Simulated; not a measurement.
CH6MgOSi (`[CH3][Mg][O][SiH3]`). The species carries charge 0 and has multiplicity 1.

Cartesian coordinates in Å:
```
C 0.457 2.065 1.879
Mg 0.122 0.555 0.505
O -0.168 -0.758 -0.691
Si -0.428 -1.934 -1.759
H -0.186 2.930 1.689
H 1.493 2.416 1.846
H 0.259 1.729 2.901
H -0.279 -1.443 -3.162
H 0.535 -3.061 -1.578
H -1.804 -2.499 -1.630
```

(1) What are the harmonic wavenumbers in cm⁻¹ at PBE0-D4/def2-TZVP (finite differences of forces, unscaled)? (Estimate.)

Results:

(1) The calculation gave: 13i, 55, 55, 138, 138, 385, 581, 581, 646, 735, 735, 958, 958, 999, 1099, 1151, 1441, 1441, 2175, 2175, 2190, 3036, 3119, 3119.

Wall times of runs on this molecule (10 atoms): PBE0-D4/def2-TZVP relaxation, 16 s; PBE0-D4/def2-TZVP vibrational analysis, 2.2 min. They ran on 2 threads (processor not recorded). The program was a development build.
